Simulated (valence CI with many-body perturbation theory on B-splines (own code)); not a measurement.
## Forbidden lines of Og⁶⁷⁺

Level of theory: relativistic CI+MBPT: five valence electrons over a frozen Dirac-Fock core [Kr] 4d10, radial functions for each j: 7 s, 7 p, 7 d, 7 f, 4 g, 2 h, with the one-electron correlation potential Σ1, the two-electron term Σ2, the three-electron term Σ3, Breit, model QED; selected CI, second order for the rest, scaled by the run's own slope (own B-spline code, finite nucleus).

The last digits are not significant, and no measured levels were compared; by estimate large intervals hold to a few tenths of a per cent, small ones and those within an open d or f shell to about a per cent. Among the levels kept, up to 420 cm⁻¹ of a level comes from second order outside the variational space, and about a tenth of that is noise between levels of different J, which matters for small intervals. Only levels of the ground parity were solved; by the run's estimate the other parity begins above the list, which can be wrong where configurations are misplaced. The start configuration was taken from a lighter ion of the sequence.

Lines 1 to 50 of 120 in falling wavelength, among levels below 1074700 cm⁻¹, chosen from the decays that carry over 1 % of a level's rate. Wavelengths and rates use the calculated energies. Electric multipoles are in the length gauge, E1 and E2 with the static RPA response of the core. Weak lines are less certain than strong ones. Lines between different terms over intervals too small for the method are left out, as are lines whose strength nearly cancels. Branching is blank where the lifetime is uncertain.

Levels are named by their leading jj configuration (3d3/2^4 stands for four electrons in 3d with j = 3/2), which in mixed levels can hold well under half, so a name can repeat and another be missing. Letters in brackets count levels of one name in rising energy.

```csv
λ vac (nm),Upper,Lower,Type,A (s⁻¹),Branch %
763.2,(4f5/2^4 4f7/2) J=11/2 [a],(4f5/2^4 4f7/2) J=9/2 [a],M1,2.48e+01,100.0
410.8,(4f5/2^4 4f7/2) J=1/2,(4f5/2^4 4f7/2) J=3/2 [a],M1,5.19e+02,57.1
356.9,(4f5/2^4 4f7/2) J=9/2 [b],(4f5/2^4 4f7/2) J=7/2 [b],M1,2.68e+02,4.6
280.3,(4f5/2^4 4f7/2) J=11/2 [b],(4f5/2^4 4f7/2) J=9/2 [b],M1,3.37e+02,
278.0,(4f5/2^3 4f7/2^2) J=21/2,(4f5/2^3 4f7/2^2) J=17/2 [a],E2,1.56e-08,
252.5,(4f5/2^4 4f7/2) J=13/2,(4f5/2^4 4f7/2) J=15/2,M1,4.40e+02,99.2
252.4,(4f5/2^3 4f7/2^2) J=19/2,(4f5/2^3 4f7/2^2) J=17/2 [a],M1,6.91e+02,86.9
213.0,(4f5/2^3 4f7/2^2) J=17/2 [b],(4f5/2^3 4f7/2^2) J=17/2 [a],M1,2.52e+01,1.0
156.0,(4f5/2^4 4f7/2) J=9/2 [b],(4f5/2^4 4f7/2) J=11/2 [a],M1,8.32e+02,14.1
147.3,(4f5/2^4 4f7/2) J=9/2 [a],(4f5/2^4 4f7/2) J=7/2 [a],M1,4.44e+03,94.8
129.5,(4f5/2^4 4f7/2) J=9/2 [b],(4f5/2^4 4f7/2) J=9/2 [a],M1,9.72e+02,16.5
108.2,(4f5/2^4 4f7/2) J=11/2 [b],(4f5/2^4 4f7/2) J=13/2,M1,2.62e+03,
100.2,(4f5/2^4 4f7/2) J=11/2 [b],(4f5/2^4 4f7/2) J=11/2 [a],M1,1.18e+03,
98.17,(4f5/2^4 4f7/2) J=7/2 [b],(4f5/2^4 4f7/2) J=5/2 [a],M1,1.11e+04,20.8
88.60,(4f5/2^4 4f7/2) J=11/2 [b],(4f5/2^4 4f7/2) J=9/2 [a],M1,2.86e+02,
85.41,(4f5/2^4 4f7/2) J=7/2 [b],(4f5/2^4 4f7/2) J=7/2 [a],M1,6.42e+03,12.0
72.61,(4f5/2^4 4f7/2) J=3/2 [b],(4f5/2^4 4f7/2) J=1/2,M1,4.64e+02,1.4
72.29,(4f5/2^4 4f7/2) J=5/2 [b],(4f5/2^4 4f7/2) J=3/2 [a],M1,5.43e+03,3.3
68.92,(4f5/2^4 4f7/2) J=9/2 [b],(4f5/2^4 4f7/2) J=7/2 [a],M1,3.78e+03,64.4
67.65,(4f5/2^4 4f7/2) J=5/2 [b],(4f5/2^4 4f7/2) J=5/2 [a],M1,5.75e+03,3.5
66.58,(4f5/2^4 4f7/2) J=7/2 [c],(4f5/2^4 4f7/2) J=5/2 [b],M1,5.24e+03,7.8
61.70,(4f5/2^4 4f7/2) J=3/2 [b],(4f5/2^4 4f7/2) J=3/2 [a],M1,1.12e+03,3.4
61.34,(4f5/2^4 4f7/2) J=5/2 [b],(4f5/2^4 4f7/2) J=7/2 [a],M1,4.86e+03,3.0
59.48,(4f5/2^4 4f7/2) J=7/2 [c],(4f5/2^4 4f7/2) J=9/2 [b],M1,2.60e+03,3.9
58.29,(4f5/2^4 4f7/2) J=3/2 [b],(4f5/2^4 4f7/2) J=5/2 [a],M1,1.24e+03,3.8
50.98,(4f5/2^4 4f7/2) J=7/2 [c],(4f5/2^4 4f7/2) J=7/2 [b],M1,1.16e+03,1.7
40.76,(4f5/2^4 4f7/2) J=7/2 [c],(4f5/2^4 4f7/2) J=9/2 [a],M1,5.06e+03,7.6
33.56,(4f5/2^4 4f7/2) J=7/2 [c],(4f5/2^4 4f7/2) J=5/2 [a],M1,2.11e+03,3.2
32.07,(4f5/2^3 4f7/2^2) J=13/2 [a],(4f5/2^4 4f7/2) J=11/2 [b],M1,3.72e+04,1.8
31.93,(4f5/2^4 4f7/2) J=7/2 [c],(4f5/2^4 4f7/2) J=7/2 [a],M1,1.65e+03,2.5
30.46,(4f5/2^3 4f7/2^2) J=7/2 [a],(4f5/2^4 4f7/2) J=9/2 [b],M1,5.48e+04,1.5
29.44,(4f5/2^3 4f7/2^2) J=11/2 [a],(4f5/2^4 4f7/2) J=9/2 [b],M1,9.62e+04,4.2
29.18,(4f5/2^3 4f7/2^2) J=5/2 [b],(4f5/2^4 4f7/2) J=5/2 [b],M1,1.43e+05,5.0
29.16,(4f5/2^3 4f7/2^2) J=9/2 [b],(4f5/2^4 4f7/2) J=11/2 [b],M1,7.85e+04,4.4
28.78,(4f5/2^3 4f7/2^2) J=3/2 [b],(4f5/2^4 4f7/2) J=3/2 [b],M1,2.13e+05,14.9
28.07,(4f5/2^3 4f7/2^2) J=7/2 [a],(4f5/2^4 4f7/2) J=7/2 [b],M1,2.72e+05,7.4
26.94,(4f5/2^3 4f7/2^2) J=3/2 [b],(4f5/2^4 4f7/2) J=5/2 [b],M1,2.29e+05,16.0
26.55,(4f5/2^3 4f7/2^2) J=7/2 [b],(4f5/2^4 4f7/2) J=9/2 [b],M1,3.53e+04,2.2
26.41,(4f5/2^3 4f7/2^2) J=9/2 [b],(4f5/2^4 4f7/2) J=9/2 [b],M1,5.35e+05,30.1
26.21,(4f5/2^3 4f7/2^2) J=9/2 [a],(4f5/2^4 4f7/2) J=9/2 [a],M1,3.00e+05,6.9
26.11,(4f5/2^3 4f7/2^2) J=9/2 [d],(4f5/2^4 4f7/2) J=11/2 [b],M1,1.42e+05,7.9
25.98,(4f5/2^3 4f7/2^2) J=11/2 [c],(4f5/2^4 4f7/2) J=11/2 [b],M1,1.08e+06,61.7
25.95,(4f5/2^3 4f7/2^2) J=15/2 [a],(4f5/2^4 4f7/2) J=13/2,M1,2.48e+05,11.3
25.73,(4f5/2^3 4f7/2^2) J=5/2 [b],(4f5/2^4 4f7/2) J=7/2 [b],M1,2.75e+05,9.5
25.35,(4f5/2^3 4f7/2^2) J=9/2 [c],(4f5/2^4 4f7/2) J=9/2 [b],M1,5.20e+04,4.2
25.23,(4f5/2^3 4f7/2^2) J=11/2 [a],(4f5/2^4 4f7/2) J=13/2,M1,3.68e+04,1.6
25.21,(4f5/2^3 4f7/2^2) J=11/2 [b],(4f5/2^4 4f7/2) J=9/2 [b],M1,2.85e+04,3.4
24.77,(4f5/2^3 4f7/2^2) J=11/2 [a],(4f5/2^4 4f7/2) J=11/2 [a],M1,8.10e+05,35.7
24.74,(4f5/2^3 4f7/2^2) J=13/2 [a],(4f5/2^4 4f7/2) J=13/2,M1,1.26e+06,62.0
24.71,(4f5/2^3 4f7/2^2) J=7/2 [b],(4f5/2^4 4f7/2) J=7/2 [b],M1,2.57e+05,16.3
```

Run time: the calculation behind this needed 6.9 min (wall time) on one thread of Intel Xeon at 2.3 GHz. The host was shared, so the time is rough.
